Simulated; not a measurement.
Reading a saddle point

A first-order saddle point of Si2H8SO, singlet, PBE0-D4/def2-TZVP, with one imaginary mode of 1127i cm⁻¹:

```
12
angstrom
Si 0.2741 0.8613 0.9179
S 0.5586 -1.6878 0.8134
O -0.2479 0.8786 -0.6322
Si -1.0920 -0.1056 -1.6527
H 0.9458 2.1869 0.9198
H -0.7883 0.7077 1.9315
H 1.2901 -0.4940 1.6936
H 1.5097 0.4391 1.9903
H 1.5820 -1.6601 -0.0577
H -0.1912 -1.1227 -2.2496
H -2.2159 -0.7727 -0.9499
H -1.6252 0.7692 -2.7245
```

Computed with an electronic-structure code (basis: def2-TZVPP and def2-QZVPP); correlated methods freeze the cores. Extrapolation: Hartree–Fock as exp(−7.88 √X), correlation as X^−2.97.

Task: Which contacts change along the imaginary mode, and what lies on either side? (A judgement: the text doesn't fix the answer.)

Result: By the calculation: The step is Si₂H₆SO ([SiH3][O][SiH2][SH]) + H₂ → Si₂H₆O ([SiH3][O][SiH3]) + H₂S, with the molecules in contact on both sides. Shortening one way: Si1–H8, S2–H7; lengthening the same way: Si1–S2, H7–H8.
| pair | one side (Å) | saddle (Å) | other side (Å) |
| --- | --- | --- | --- |
| Si1–H8 | 3.69 | 1.69 | 1.49 |
| S2–H7 | 3.29 | 1.65 | 1.34 |
| Si1–S2 | 2.13 | 2.57 | 3.73 |
| H7–H8 | 0.75 | 1.00 | 3.12 |

Task: Which side is lower, and how far does the saddle lie above each? (To be estimated.)

Result: The calculation gives: The side with Si1–S2, H7–H8 short is lower by 42.5 kJ/mol; the saddle lies 239.5 kJ/mol above it and 197.0 kJ/mol above the other (CCSD(T) at an estimated basis limit (MP2 extrapolated from triple and quadruple zeta, plus CCSD(T) − MP2 in triple zeta); electronic energies).

No T1 diagnostic of these runs exceeds 0.014.

Labels in which every atom is bracketed show which atoms are joined, not bond orders.

For scale, one of the runs: CCSD(T)/def2-TZVPP, 269 basis functions, launched by `dft run in.yaml --threads 4 --pin off --events-out ev --progress --plain --max-ram 9574MiB`. Hardware: 4 CPU threads of an Intel Xeon, shared host. Wall time 3.5 min; peak host memory 6.3 GiB.
